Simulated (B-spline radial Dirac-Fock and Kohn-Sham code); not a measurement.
# Sg³⁺ 4d5/2: cross section and angular parameters

System: seaborgium as Sg³⁺, configuration 1s2 2s2 2p6 3s2 3p6 3d10 4s2 4p6 4d10 4f14 5s2 5p6 5d10 5f14 6s2 6p6 6d3 (predicted ground configuration); threshold 1268.5 eV (orbital energy of the model). Model: Dirac-Hartree-Slater photoionisation with a Latter tail; cross sections with all multipoles, angular parameters from the dipole term and its interference with E2. Program: a radial finite-basis atomic code.

The run's input, task.json:

```json
{"items": [{
  "Z": 106,
  "q": 3,
  "cfg": [[1, 0, 2], [2, 0, 2], [2, 1, 6], [3, 0, 2], [3, 1, 6], [3, 2, 10], [4, 0, 2], [4, 1, 6], [4, 2, 10], [4, 3, 14], [5, 0, 2], [5, 1, 6], [5, 2, 10], [5, 3, 14], [6, 0, 2], [6, 1, 6], [6, 2, 3]],
  "A": 269,
  "rrms": 5.9666,
  "do": "xps",
  "hv": [58.6, 80, 106.0, 112.0, 150, 191.0, 209.0, 228.0, 308.0, 496.0, 582.0, 800, 835.0, 1080.0, 1253.6, 1440.0, 1486.9, 2000, 2984.4, 3030.0, 4320.0, 6090.0, 7880.0, 8047.8, 8090.0, 9800.0, 10400.0, 12000.0, 12200.0, 13500.0]
}]}
```

Launch: `python xray2_run.py task.json out`

```tsv
hν (eV)	σ (kb)	β	γ	δ
1440	294	-0.033	-0.110	0.204
1486.9	285	0.070	-0.038	0.225
2000	203	0.782	0.249	0.072
2984.4	106	1.198	-0.019	0.010
3030	103	1.207	-0.026	0.010
4320	49.6	1.344	-0.041	0.021
6090	22.4	1.381	0.195	0.047
7880	11.6	1.366	0.501	0.073
8047.8	11.0	1.364	0.530	0.075
8090	10.8	1.363	0.537	0.076
9800	6.42	1.331	0.816	0.100
10400	5.43	1.319	0.908	0.108
12000	3.61	1.286	1.140	0.130
12200	?	?	?	?
13500	2.55	1.255	1.339	0.151
```

Question: Give the values at 12200 eV.

Answer: σ = 3.44 kb, β = 1.282, γ = 1.167, δ = 0.133.

Values without a named source are computed, but for edge energies of neutral atoms, which are taken from tables.
